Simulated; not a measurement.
Ra II, configuration [Rn] 7d1 (not the ground configuration).

Calculated with a radial shooting solver on a logarithmic mesh with Libxc functionals: Dirac Kohn-Sham, PBE, spin-unpolarised, spherical densities, finite nucleus; open shells fill j = l - 1/2 first; Fermi nuclear charge, rms radius 5.7211 fm.

Energy parts (eV):
| part | energy |
|---|---|
| total | -681327.10 |
| kinetic | 815232.89 |
| electron-nucleus | -1740960.80 |
| Hartree | 256409.53 |
| exchange-correlation | -12008.72 |

Orbitals (lengths in bohr, moments of r in powers of bohr; r(90%) holds 90 % of the orbital's charge):
orbital	occ.	eigenvalue (eV)	<r^4>	r(90%)	<1/r>
1s1/2	2	-103908.7	2.478e-07	0.0269	113.4
2s1/2	2	-19085.06	0.00003437	0.0954	28.42
2p1/2	2	-18390.20	0.00001988	0.0829	28.39
2p3/2	4	-15315.25	0.00003509	0.0957	21.65
3s1/2	2	-4739.714	0.001227	0.232	10.38
3p1/2	2	-4421.157	0.001048	0.224	10.30
3p3/2	4	-3721.236	0.001588	0.248	8.523
3d3/2	4	-3203.350	0.001019	0.223	8.426
3d5/2	6	-3058.183	0.001150	0.229	8.052
4s1/2	2	-1168.973	0.02563	0.493	4.438
4p1/2	2	-1026.888	0.02641	0.497	4.331
4p3/2	4	-848.7160	0.03882	0.547	3.719
4d3/2	4	-618.6691	0.04217	0.561	3.533
4d5/2	6	-585.5659	0.04705	0.576	3.402
4f5/2	6	-284.4757	0.05618	0.602	3.112
4f7/2	8	-276.2453	0.05936	0.610	3.062
5s1/2	2	-249.6658	0.5088	1.04	1.926
5p1/2	2	-196.7595	0.6333	1.10	1.813
5p3/2	4	-157.6902	0.9481	1.21	1.589
5d3/2	4	-80.7149	1.844	1.44	1.352
5d5/2	6	-75.1645	2.096	1.48	1.304
6s1/2	2	-43.2134	14.20	2.39	0.7854
6p1/2	2	-29.1661	24.55	2.74	0.6843
6p3/2	4	-23.4234	39.41	3.09	0.5982
7d3/2	1	-3.2768	8551	11.8	0.1490
7d5/2	0	-3.2104	9063	12.0	0.1479

The highest occupied level is 7d3/2 at -3.277 eV. The electron density at the nucleus is 4.434e+06 e/bohr^3. The density falls to 0.001 e/bohr^3 at r = 3.94 bohr. Summed over all electrons, <r^2> = 136.9 bohr^2, which gives a Langevin (diamagnetic) susceptibility term of -108 x 10^-6 cm^3/mol.

The calculation behind this took 0.21 s on one thread (processor not recorded).
